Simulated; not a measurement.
Two isomers of C3H7BS: A = `BCC(C)=S`, B = `CBC(C)=S`.

Gas-phase electronic energies from the program, PBE0-D4/def2-TZVP geometries. CCSD(T)/CBS adds triple-zeta CCSD(T) − MP2 to the extrapolated MP2 energy (def2 sets, frozen cores). DFT in def2-TZVPP. B3LYP here is the variant with VWN-RPA as its local correlation; programs differ in this. Each species was taken in one conformer, which may not be the lowest. Close contacts that the SMILES don't draw, and that count in the energies: S···B 2.24 Å in `CBC(C)=S`.

(1) Which is lower in electronic energy at CCSD(T)/CBS, and by how much? (Estimate.)

(2) Give E(B) − E(A) in kJ/mol with HF/def2-TZVPP, B3LYP, PBE-D4, r2SCAN-D4, ωB97M-V, B2PLYP, CCSD/def2-TZVPP. (Estimate.)

Largest T1 diagnostic: 0.018.

Results:

(1) Computed: B, by 51.6 kJ/mol.

(2) Computed: HF/def2-TZVPP -27.3, B3LYP -57.2, PBE-D4 -71.8, r2SCAN-D4 -66.1, ωB97M-V -53.8, B2PLYP -55.7, CCSD/def2-TZVPP -46.9. None reverses the order clearly.

In def2-TZVPP, CCSD(T) changes the Hartree–Fock value by −24.9 kJ/mol (the triples alone add −5.3 kJ/mol) and MP2 changes it by −27.1 kJ/mol. From PBE to PBE0 (25 % exact exchange), in def2-TZVPP and without D4, E(B) − E(A) moves by +9.1 kJ/mol.

Wall times of runs on species here (12 atoms): PBE-D4/def2-TZVPP single point (2 runs), 2.8 to 3.1 s each; CCSD(T)/def2-TZVPP single point (2 runs), 2.4 to 3.1 min each. They ran on 4 threads of Arm Neoverse V1. The hosts were shared, so the times are rough. The program was a development build.
